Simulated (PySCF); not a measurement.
Compounds:
1. `CCOC1=C[SiH2]C1([SiH3])[SiH3]`, C5H14OSi3
2. `FC(F)OC1CCCCC1`, C7H12F2O
3. `CC(C#CC=C)(C)C`, C8H12
4. SMILES C(C=C)/C=C/CC=C, C8H12
5. SMILES C=C(C)/C=C(\[SiH3])C(C)C, C8H16Si
6. `C=CC(=C=CC)CC`, C8H12

No relativistic terms, single conformer, isolated molecule, equivalent nuclei averaged. Shieldings: GIAO PBE0/pcSseg-1; structure optimised with GFN2-xTB; PySCF.

Chemical shifts δ = σref − σ; ¹H, ¹³C vs TMS, all at this level. Shifts are as computed. Against solution values, carbons near 30 ppm lie about +3 ppm off and those near 130 ppm about +5 ppm. Of 1211 compounds with measured shifts, 218 miss one by over three times the rms of a fit or turn the order of signals round; such compounds aren't used in these exercises.

Q: Which show a ¹³C signal above 185 ppm?

A: 6 (222.1: central carbon of an allene).

Q: Which show a ¹³C signal between 60 and 100 ppm?

A: 1 (84.3, 66.3: β carbon of an enol-ether or enamine type C=C, sp3 CH2 bonded to O); 2 (77.0: sp3 CH bonded to O); 3 (86.4: alkyne carbon); 6 (90.8: terminal carbon of a cumulated C=C=C unit).

Q: Which show a ¹³C signal between 160 and 185 ppm?

A: 1 (179.3: alkene carbon bearing oxygen).

Q: Which give exactly 8 ¹³C signals?

A: 6 (δ 222.1, 142.5, 116.8, 112.5, 90.8, 27.4, 18.5, 17.3).

Cost: 6 timed runs behind this (PBE0/pcSseg-1 NMR shielding; inputs of 20 to 25 atoms) took 26 s to 1.8 min of wall time each (median 53 s), on one thread of Arm Neoverse N1 or Arm Neoverse V1 (where recorded). Some hosts were shared with other jobs, which can slow a run.
